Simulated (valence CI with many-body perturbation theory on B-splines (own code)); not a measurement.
## Db+: E2, M1 decay

Method: relativistic CI+MBPT: four valence electrons over a frozen Dirac-Fock core [Rn] 5f14, a basis of 9 s, 9 p, 10 d, 8 f, 5 g, 3 h, 1 i functions for each j, with the one-electron correlation potential Σ1, the two-electron term Σ2, the three-electron term Σ3, Breit, model QED; selected CI, second order for the rest, scaled by the run's own slope (own B-spline code, finite nucleus).

For open d shells near neutrality this method errs by about 400 cm⁻¹ on average, and by 1,000 to 3,000 in the worst levels. Among the levels kept, up to 340 cm⁻¹ of a level comes from second order outside the variational space, and about a tenth of that is noise between levels of different J, which matters for small intervals.

Lines 51 to 100 of 117 in falling wavelength, among levels below 47226 cm⁻¹, chosen from the decays that carry over 1 % of a level's rate. Wavelengths and rates use the calculated energies, so an error of 400 cm⁻¹ moves a line at 777.4 nm by 3.1 % and its rate by three times that or more. Electric multipoles are in the length gauge, E1 and E2 with the static RPA response of the core. S is in atomic units (e²a₀⁴ for E2 and M2, e²a₀⁶ for E3), for M1 in squared Bohr magnetons. Weak lines are less certain than strong ones. Lines between different terms over intervals too small for the method are left out, as are lines whose strength nearly cancels.

Names give the largest LS component (configuration and term), which can be under half, so a name can repeat, a term be missing and a line seem to break the LS rules; names also repeat where a configuration has a term twice. Letters in brackets count levels of one name in rising energy.

```tsv
λ vac (nm)	Upper	Lower	Type	A (s⁻¹)	S (a.u.)
794.1	6d²7s² ³F_4	6d²7s² ³F_2	E2	2.18e-02	5.53e+00
777.4	6d³7s ⁵F_2	6d²7s² ³F_2	M1	6.94e-01	6.04e-02
777.4	6d³7s ⁵F_2	6d²7s² ³F_2	E2	2.48e-02	3.14e+00
777.2	6d³7s ⁵P_2	6d³7s ⁵F_1	M1	5.40e-01	4.70e-02
756.6	6d³7s ³H_6	6d³7s ⁵F_5	M1	2.12e+00	4.42e-01
752.3	6d³7s ³G_3	6d³7s ⁵F_2	M1	5.42e-01	5.99e-02
738.8	6d³7s ³H_4 [b]	6d³7s ⁵F_4 [a]	M1	1.68e+00	2.26e-01
727.2	6d³7s ¹H_5	6d³7s ³H_5 [a]	M1	4.89e+00	7.66e-01
719.0	6d³7s ⁵F_5	6d²7s² ³F_3	E2	4.52e-02	8.53e+00
711.2	6d³7s ⁵P_1	6d²7s² ³P_1	M1	3.23e+00	1.29e-01
711.2	6d³7s ⁵P_1	6d²7s² ³P_1	E2	1.30e-01	6.34e+00
694.2	6d³7s ⁵P_1	6d²7s² ³P_2	M1	5.13e-01	1.91e-02
692.8	6d³7s ⁵P_3	6d³7s ⁵F_2	M1	1.00e+00	8.65e-02
690.7	6d³7s ⁵P_2	6d²7s² ³P_1	M1	2.88e+00	1.76e-01
674.6	6d³7s ⁵P_2	6d²7s² ³P_2	M1	1.94e-01	1.10e-02
673.1	6d³7s ³H_6	6d³7s ⁵F_4 [b]	E2	7.48e-02	1.20e+01
635.5	6d³7s ³H_5 [b]	6d³7s ⁵F_5	M1	2.46e+00	2.58e-01
624.5	6d³7s ³H_4 [b]	6d³7s ⁵F_3	M1	3.45e+00	2.80e-01
610.8	6d³7s ¹H_5	6d³7s ³H_4 [a]	M1	8.48e+00	7.88e-01
608.9	6d³7s ³F_2 [a]	6d³7s ⁵F_1	M1	3.88e+00	1.63e-01
583.8	6d³7s ³D_2	6d³7s ⁵F_3	M1	1.03e+01	3.81e-01
583.4	6d³7s ³H_5 [a]	6d²7s² ³F_4	E2	2.27e-01	1.51e+01
579.8	6d³7s ³G_3	6d²7s² ³P_2	M1	1.48e+00	7.48e-02
575.6	6d³7s ³H_5 [b]	6d³7s ⁵F_4 [b]	M1	4.53e+00	3.52e-01
571.5	6d³7s ⁵P_1	6d²7s² ³P_0	M1	2.30e+00	4.78e-02
558.1	6d³7s ⁵P_2	6d²7s² ³P_0	E2	2.44e-01	5.91e+00
554.5	6d³7s ³P_0 [a]	6d²7s² ³P_1	M1	5.36e+00	3.39e-02
550.5	6d²7s² ¹D_2	6d²7s² ³F_2	M1	5.05e-01	1.56e-02
550.5	6d²7s² ¹D_2	6d²7s² ³F_2	E2	2.61e-01	5.89e+00
544.1	6d³7s ³P_0 [a]	6d²7s² ³P_2	E2	1.70e+00	7.24e+00
543.8	6d³7s ⁵P_3	6d²7s² ³P_2	M1	1.49e+00	6.20e-02
542.1	6d³7s ⁵F_4 [a]	6d²7s² ³F_2	E2	6.63e-02	2.50e+00
515.8	6d³7s ³H_4 [b]	6d²7s² ³F_4	M1	1.09e+00	4.99e-02
515.8	6d³7s ³H_4 [b]	6d²7s² ³F_4	E2	4.70e-01	1.38e+01
515.5	6d³7s ³H_4 [a]	6d²7s² ³F_3	E2	8.12e-01	2.38e+01
510.7	6d³7s ⁵P_3	6d²7s² ³F_3	E2	1.03e-01	2.23e+00
510.7	6d³7s ⁵P_3	6d²7s² ³F_3	M1	7.89e-02	2.73e-03
500.4	6d³7s ⁵F_4 [b]	6d²7s² ³F_2	E2	4.47e-01	1.13e+01
494.2	6d³7s ³D_2	6d³7s ⁵F_2	M1	4.61e+00	1.03e-01
454.2	6d³7s ³H_5 [a]	6d²7s² ³F_3	E2	2.54e+00	4.82e+01
449.5	6d³7s ³H_6	6d²7s² ³F_4	E2	2.24e+00	4.77e+01
432.4	6d²7s² ¹S_0	6d³7s ⁵F_1	M1	1.38e+01	4.14e-02
428.9	6d³7s ⁵P_1	6d²7s² ³F_2	E2	7.19e-01	2.80e+00
425.5	6d³7s ¹H_5	6d³7s ⁵F_4 [b]	E2	4.76e+00	6.52e+01
421.4	6d³7s ⁵P_2	6d²7s² ³F_2	E2	5.27e+00	3.13e+01
421.4	6d³7s ⁵P_2	6d²7s² ³F_2	M1	8.81e-01	1.22e-02
413.8	6d³7s ³F_4 [a]	6d²7s² ³F_4	E2	1.61e+01	1.57e+02
412.1	6d³7s ³H_4 [b]	6d²7s² ³F_3	E2	5.71e+00	5.46e+01
412.1	6d³7s ³H_4 [b]	6d²7s² ³F_3	M1	2.30e+00	5.37e-02
404.2	6d²7s² ¹S_0	6d²7s² ³P_1	M1	3.21e+01	7.87e-02
```

Run time: the calculation behind this took 9.7 min of wall time on one thread of Intel Xeon at 2.3 GHz. The host was shared with other jobs.
